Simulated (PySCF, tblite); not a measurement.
**CH5O(+) and hydrogen selenide**

A gas-phase complex of CH5O(+) and hydrogen selenide; charge +1, singlet. The structure comes from a short search (6 tight-binding starts) and was relaxed by PBE0-D3(BJ)/def2-SVPD; another way of binding may lie lower. No frequency run checks that it is a minimum.

```
part               name   SMILES  atoms  charge  multiplicity
   1            CH5O(+)  C[OH2+]    1–7      +1             1
   2  hydrogen selenide   [SeH2]   8–10       0             1
```

```xyz
10

C    -0.683    0.003   -0.176
O     0.717   -0.399   -0.300
H    -0.917    0.217    0.873
H    -1.270   -0.838   -0.555
H    -0.819    0.881   -0.813
H     1.350    0.279   -0.013
H     0.967   -1.361    0.096
Se    1.508   -3.169    0.772
H     0.141   -3.642    1.053
H     1.501   -3.784   -0.567
```
Atoms count from 1 in this order.

```json
{"contact": "H7···Se8", "kind (by geometry)": "hydrogen bond", "distance (Å)": "2.005", "angle (°)": "177"}
```

Deforming the relaxed parts to their shape here costs 4.6 kcal/mol, which the interaction energies leave out.

Interaction energies are complex less parts, with the parts frozen as they stand in it; counterpoise-corrected, in kcal/mol (PySCF).

**Question.** How strongly do the parts interact, level by level?

**Answer.** 
| level | interaction | superposition error removed |
| --- | --- | --- |
| wB97M-D3(BJ)/def2-TZVPD | -23.64 | -0.23 |
| PBE0-D3(BJ)/def2-TZVPD | -26.55 | -0.20 |

**Question.** What holds them together? Decompose the wB97M-D3(BJ)/def2-TZVPD energy: frozen parts, their antisymmetrised product, then relaxation.

**Answer.** electrostatic -16.4, Pauli repulsion +24.4, orbital relaxation -30.4, dispersion correction -1.5 kcal/mol, which sum to the value before the counterpoise correction; the Pauli term holds the exchange-correlation of the frozen density too. Of the attraction, 63 % is orbital relaxation, 34 % is electrostatic, 3 % is dispersion correction.

The parts were also relaxed and run alone, at the levels used for the complex: shieldings by PBE0/pcSseg-2.

Values alone: O2–H7 bond (Å): 0.975; shielding of H7 (ppm): 25.62; shielding of Se8 (ppm): 2111.9; shielding of O2 (ppm): 309.3.

**Question.** How do these values change when the complex forms?

**Answer.** 
```tsv
property	alone	in the complex	change
O2–H7 bond (Å)	0.975	1.070	+0.095
shielding of H7 (ppm)	25.62	15.26	-10.36
shielding of Se8 (ppm)	2111.9	2099.3	-12.6
shielding of O2 (ppm)	309.3	271.7	-37.6
```

Density functionals tend to overstate the lengthening and the red shift of so strongly bound an X–H bond.

Shieldings and excitations lack spin-orbit coupling, which matters at and next to atoms heavier than Zn.

The 3 runs behind this took 100 s in all, one thread each of Arm Neoverse V1 on a shared host, launched as `OMP_NUM_THREADS=1 python cluster_run.py task.json out`.
